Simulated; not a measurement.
No4+, 98 electrons, occupied as [Rn] 5f12.

All-electron calculation, scalar-relativistic Kohn-Sham, r2SCAN, spin-unpolarised, spherical densities, finite nucleus; meta-GGA in the generalised Kohn-Sham scheme; Fermi nuclear charge, rms radius 5.9 fm (estimated from 0.836 A^(1/3) + 0.57 fm). Program: a radial shooting solver on a logarithmic mesh with Libxc functionals.

Energy parts (Ry):
| part | energy |
|---|---|
| total | -73085.3217 |
| kinetic | 90327.5840 |
| electron-nucleus | -188728.7161 |
| Hartree | 26455.4690 |
| exchange-correlation | -1139.6586 |

Orbitals (lengths in bohr, moments of r in powers of bohr; r(90%) holds 90 % of the orbital's charge):
orbital  occ.  eigenvalue (Ry)  r(90%)
1s          2        -11035.51  0.0218
2s          2        -2156.002  0.0765
2p          6        -1716.763  0.0770
3s          2        -565.5026   0.186
3p          6        -446.0375   0.199
3d         10        -358.3694   0.188
4s          2        -155.5455   0.386
4p          6        -116.6051   0.426
4d         10        -83.02178   0.450
4f         14        -49.55566   0.451
5s          2        -38.84776   0.770
5p          6        -26.35293   0.881
5d         10        -14.69122    1.03
5f         12         -3.98208    1.52
6s          2         -8.22678    1.68
6p          6         -5.17786    2.08

The highest occupied level is 5f at -54.179 eV. Summed over all electrons, <r^2> = 43.52 bohr^2, which gives a Langevin (diamagnetic) susceptibility term of -34.5 x 10^-6 cm^3/mol. The electron density at the nucleus is 1.636e+07 e/bohr^3 (large components only).

The run behind this needed 0.19 s of wall time on one thread (processor not recorded).
